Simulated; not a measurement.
The numbers below are computed, except where a source is named.
Task: Orbital eigenvalues (eV) of the francium ion Fr+, [Rn], of relativity; Dirac values are averaged over j with weights 2j + 1. Spin-unpolarised spherical Kohn-Sham, PBE, point nucleus unless stated (finite: rms radius 5.6951 fm), a radial shooting solver on a logarithmic mesh with Libxc functionals. A level marked "c x" has the speed of light scaled by that factor and shares open shells by 2j + 1; other Dirac levels either fill j = l - 1/2 first or share by 2j + 1.

shell  non-rel.
3s      -3760.6
3p      -3504.9
3d      -3027.6
4s      -900.34
4p      -785.16
4d      -571.37
4f      -278.02
5s      -182.13
5p      -140.23
5d      -69.019
6s      -27.536
6p      -17.333

Give the values at the level "Dirac, low j first".

Result: 
shell  Dirac, low j first  change of magnitude (%)
3s                -4566.5                   +21.43
3p                -3810.5                    +8.72
3d                -2999.3                    -0.93
4s                -1108.5                   +23.12
4p                -857.61                    +9.23
4d                -558.62                    -2.23
4f                -248.18                   -10.73
5s                -226.04                   +24.11
5p                -151.03                    +7.70
5d                -62.509                    -9.43
6s                -33.523                   +21.74
6p                -17.711                    +2.18

Time and hardware: of two timed runs behind this, the shorter took 0.14 s of wall time and the longer 0.2 s, on one thread (processor not recorded).
